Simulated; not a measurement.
Reactions of `BOCO`.

Computed with an electronic-structure code on PBE0-D4/def2-TZVP structures; ΔE is electronic, products minus reactants. CCSD(T)/CBS is the MP2 limit (def2-TZVPP, def2-QZVPP) plus CCSD(T) − MP2 in def2-TZVPP, frozen cores. This one scheme is used for every species. DFT in def2-TZVPP. For As, Se outer-core shells are correlated without core-valence functions, which leaves a few kJ/mol of doubt a bond. Scalar relativity is left out up to krypton. One conformer a species, not always the lowest.

| reaction | ωB97X-V (kcal/mol) | CCSD(T)/CBS(def2) (kcal/mol) |
| --- | --- | --- |
| `BOCO` + H₂Se → `B[SeH]` + `OCO` | 12.0 | 10.5 |
| `BOCO` + `CB(N)N` → `BNB(C)N` + `OCO` | 2.0 | 1.4 |
| `BOCO` + `B[AsH2]` → `B[AsH]CO` + `BO` | -1.4 | -3.2 |
| `BOCO` + `OB(S)Cl` → `BSB(O)Cl` + `OCO` | 16.0 | 15.2 |
| `BOCO` + `NBCl` → `OCNBCl` + `BO` | 0.6 | -0.3 |
| `BOCO` + `CC(N)F` → `BCC(N)F` + `OCO` | 33.0 | 33.2 |
| `BOCO` + `OC(F)Cl` → `BOC(F)Cl` + `OCO` | 3.7 | 3.3 |
| `BOCO` + `N=CO` → `BN=CO` + `OCO` | 8.3 | 8.4 |

Largest T1 diagnostic: 0.015, for `BN=CO`.

Wall-clock times of runs on species here: PBE0-D4/def2-TZVP vibrational analysis (16 runs), 4.5 s to 2.9 min each. They ran on 2 to 4 threads of various AMD EPYC, Arm Neoverse and Intel Xeon processors (where recorded). Some shared hosts; development build.
